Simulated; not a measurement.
Reactions of CH5FO2Si2 (`O=C([SiH3])O[SiH2]F`).

Calculated with an electronic-structure code (gas phase, PBE0-D4/def2-TZVP geometries, no zero-point term in ΔE). CCSD(T)/CBS adds triple-zeta CCSD(T) − MP2 to the extrapolated MP2 energy (def2 sets, frozen cores). This one scheme is used for every species. Each species was taken in one conformer, which may not be the lowest.

Q: Order these by ΔE at CCSD(T)/CBS, lowest first. (Estimate.)
A. `O=C([SiH3])O[SiH2]F` + `C=N` → `N=C[SiH3]` + `O=CO[SiH2]F`
B. `O=C([SiH3])O[SiH2]F` + `O[SiH2][AlH2]` → `O[SiH2][AlH][SiH3]` + `O=CO[SiH2]F`
C. `O=C([SiH3])O[SiH2]F` + `OC[SiH2]F` → `F[SiH2][SiH2]F` + `O=C([SiH3])OCO`
D. `O=C([SiH3])O[SiH2]F` + `C=C[SiH2]O[SiH3]` → `C=C[SiH2]O[SiH2]F` + `O=C([SiH3])O[SiH3]`

A: B (-20.1 kJ/mol), D (-9.4 kJ/mol), A (+1.8 kJ/mol), C (+140.1 kJ/mol).

Largest T1 diagnostic: 0.016, for `O=C([SiH3])O[SiH3]`.

Wall-clock times of runs on species here: PBE0-D4/def2-TZVP vibrational analysis (8 runs), 11 s to 3.7 min each. They ran on 2 to 4 threads of various Arm Neoverse processors (where recorded), plus one NVIDIA H100 GPU for one of the runs. Some shared hosts and GPUs; development build.
